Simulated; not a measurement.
Calculated with an electronic-structure code (gas phase, PBE0-D4/def2-TZVP geometries, no zero-point term in ΔE). CCSD(T)/CBS adds triple-zeta CCSD(T) − MP2 to the extrapolated MP2 energy (def2 sets, frozen cores). Functionals use def2-TZVPP. B3LYP here is the variant with VWN-RPA as its local correlation; programs differ in this. HSE06 is defined as in plane-wave codes. One conformer a species, not always the lowest.

`FCC#CC(F)(F)F` → `C=C(F)C(F)=C(F)F`  (isomerisation)

```csv
level,ΔE (kJ/mol),difference from CCSD(T)/CBS
LDA (SPW92),-38.6,-44.1
PBE-D4,-26.5,-32.0
revPBE-D4,-26.7,-32.2
BLYP-D4,-22.5,-28.0
r2SCAN-D4,-20.3,-25.8
B97M-V,-19.9,-25.4
PBE0-D4,-17.5,-23.0
B3LYP-D4,-15.7,-21.2
r2SCANh-D4,-17.1,-22.6
r2SCAN0-D4,-12.8,-18.3
HSE06-D4,-17.9,-23.4
CAM-B3LYP-D4,-8.8,-14.3
ωB97X-V,-3.9,-9.4
ωB97M-V,-3.3,-8.8
B2PLYP,3.4,-2.1
PBE-QIDH,4.0,-1.5
PBE,-23.9,-29.4
revPBE,-18.4,-23.9
BLYP,-16.5,-22.0
r2SCAN,-19.7,-25.2
B3LYP,-11.5,-17.0
r2SCANh,-16.5,-22.0
r2SCAN0,-12.1,-17.6
HSE06,-15.9,-21.4
BHLYP,-2.1,-7.6
CAM-B3LYP,-6.6,-12.1
LC-ωPBE,-3.1,-8.6
HF/def2-SVP,26.6,21.1
MP2/def2-SVP,24.8,19.3
CCSD/def2-SVP,13.5,8.0
HF/def2-TZVPP,20.0,14.5
MP2/def2-TZVPP,22.8,17.3
CCSD/def2-TZVPP,11.3,5.8
CCSD(T)/def2-TZVPP,7.4,1.9
HF/def2-QZVPP,18.7,13.2
MP2/def2-QZVPP,21.2,15.7
SCS-MP2/def2-QZVPP,21.3,15.8
HF/CBS(def2),18.5,13.0
MP2/CBS(def2),20.9,15.4
CCSD/CBS(def2),9.4,3.9
CCSD(T)/CBS,5.5,0
```

Largest T1 diagnostic among the species: 0.013.

At CCSD(T), def2-SVP lies +3.7 kJ/mol from the extrapolated value and def2-TZVPP +1.9 kJ/mol. Leaving LDA and LC-ωPBE aside and taking each functional with its dispersion term where it has one, the values spread over 30.8 kJ/mol, from revPBE-D4 to PBE-QIDH. LDA lies −14.7 kJ/mol from PBE without D4.

CCSD(T)/CBS has its own doubt, a few kJ/mol and more with outer-core shells, so smaller differences from it don't rank the levels.

Wall times of runs on species here (10 atoms): revPBE-D4/def2-TZVPP single point (2 runs), 1.3 to 1.5 s each; LC-wPBE/def2-TZVPP single point (2 runs), 1.6 to 1.9 s each; B3LYP-D4/def2-TZVPP single point (2 runs), 2.9 to 3.5 s each; wB97X-V/def2-TZVPP single point (2 runs), 4 to 5.5 s each; MP2/def2-QZVPP single point (2 runs), 16 to 21 s each; CCSD(T)/def2-TZVPP single point (2 runs), 2 to 5.9 min each. They ran on 4 to 8 threads of Arm Neoverse V1 or Intel Xeon 6975P-C. The hosts were shared, and the program was a development build.
